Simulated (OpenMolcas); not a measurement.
## Cm III: terms and fine structure

```
Program             : OpenMolcas
Method              : MS-CASPT2, IPEA 0.25 Eh, imaginary shift 0.1 Eh (closed shells correlated: 6s 6p)
Basis               : ANO-RCC-VTZP [9s8p6d4f2g1h]
Scalar Hamiltonian  : DKH2, point nucleus
Active space        : 8 electrons in 7 orbitals (5f)
State averaging     : 2S+1 = 7 even, 7 roots; 2S+1 = 5 even, 140 roots (105 in the spin-orbit step); 2S+1 = 3 even, 259 roots kept (CI in the orbitals of an earlier block, 141 in the spin-orbit step); 2S+1 = 1 even, 247 roots kept (CI in the orbitals of an earlier block, 47 in the spin-orbit step)
Spin-orbit coupling : RASSI with atomic mean-field integrals over the reference wave functions, term energies averaged over their components
```

With spin-orbit coupling, above the lowest level:

| Configuration | Term | J | E (cm-1) | g | Term weight % | Second |
| --- | --- | --- | --- | --- | --- | --- |
| 5f8 | 7F | 6 | 0.0 | 1.462 | 79 | 17 5G(1) |
| 5f8 | 7F | 5 | 4170 | 1.468 | 85 | 10 5G(1) |
| 5f8 | 7F | 4 | 4230 | 1.469 | 58 | 28 5D(1) |
| 5f8 | 7F | 3 | 6540 | 1.470 | 72 | 17 5D(1) |
| 5f8 | 7F | 2 | 7260 | 1.473 | 68 | 18 5D(1) |
| 5f8 | 7F | 1 | 8350 | 1.472 | 73 | 17 5D(1) |
| 5f8 | 7F | 0 | 8770 |  | 73 | 17 5D(1) |
| 5f8 | 5D(1) | 4 | 14250 | 1.476 | 58 | 32 7F |
| 5f8 | 5G(1) | 6 | 19080 | 1.230 | 28 | 19 3H |
| 5f8 | 3P | 2 | 20920 | 1.452 | 55 | 20 7F |
| 5f8 | 5G(1) | 5 | 21110 | 1.188 | 41 | 23 5H(1) |
| 5f8 | 5L | 10 | 21760 | 1.173 | 76 | 20 3M |
| 5f8 | 5H(1) | 7 | 21840 | 1.124 | 33 | 20 5L |
| 5f8 | 5G(1) | 4 | 23030 | 1.076 | 58 | 24 5H(1) |
| 5f8 | 5G(1) | 3 | 23120 | 1.089 | 44 | 16 3F |
| 5f8 | 5G(1) | 2 | 23670 | 0.441 | 76 | 14 3F |
| 5f8 | 5L | 6 | 23920 | 0.851 | 53 | 26 3K(1) |
| 5f8 | 5D(1) | 3 | 24070 | 1.283 | 51 | 26 5G(1) |
| 5f8 | 5L | 8 | 24530 | 1.101 | 54 | 16 5K |
| 5f8 | 5L | 9 | 24660 | 1.135 | 81 | 12 5K |
| 5f8 | 3P | 0 | 25430 |  | 34 | 33 1S |
| 5f8 | 5L | 7 | 26170 | 1.087 | 44 | 39 5H(1) |
| 5f8 | 5F | 5 | 27370 | 1.339 | 60 | 17 5G(2) |
| 5f8 | 5D(1) | 1 | 27570 | 1.279 | 32 | 27 3P |
| 5f8 | 5H(1) | 6 | 28150 | 1.166 | 42 | 33 5I |
| 5f8 | 5F | 4 | 28480 | 1.291 | 55 | 23 5G(2) |
| 5f8 | 5F | 3 | 29300 | 1.349 | 39 | 25 5D(2) |
| 5f8 | 5F | 2 | 29310 | 1.240 | 50 | 24 5D(2) |
| 5f8 | 5I | 8 | 29350 | 1.180 | 64 | 27 5L |
| 5f8 | 5H(1) | 5 | 29810 | 1.094 | 41 | 21 5I |
| 5f8 | 5I | 7 | 29980 | 1.151 | 61 | 19 3I |
| 5f8 | 5F | 1 | 30730 | 0.465 | 68 | 8 5D(2) |
| 5f8 | 5H(1) | 4 | 30820 | 0.925 | 40 | 26 5I |
| 5f8 | 5H(1) | 3 | 31150 | 0.637 | 75 | 6 5G(1) |
| 5f8 | 5G(2) | 6 | 31560 | 1.303 | 73 | 21 5H(2) |
| 5f8 | 5G(2) | 5 | 31740 | 1.122 | 28 | 22 5I |
| 5f8 | 5I | 4 | 32820 | 0.812 | 35 | 24 3H |

Spin-orbit coupling puts the lowest level 9233 cm-1 below the lowest spin-free term.

CASPT2 does not keep the components of a term degenerate, so their means are used; among the terms shown or strongly mixed into the levels shown the widest spread is 330 cm-1 (5f8 5K). Blocks of more than 70 roots (2S+1 = 5 even, 3 even) ran without multistate coupling. High states are left out of the spin-orbit mixing, so the order of close 5f levels may be wrong. Terms from blocks run as CI alone lack orbitals of their own. The CASPT2 spread within a term exceeds the gap to the next term for 5f8 3K(1) and 5f8 3I, so the order of their levels is uncertain. Only configurations of the active space appear. The first state left out of the spin-orbit step lies near 41000 cm-1 above the lowest spin-free state of the reference (among the parities and spins computed), and the list stops at four fifths of that energy or lower.

The term weight is that of the spin-free term in the level, not the purity of its configuration. A number in round brackets counts repeated terms of one configuration in the order of the reference energies.

Timing: the OpenMolcas run behind this took 3.6 min (wall time) on one thread (processor not recorded).
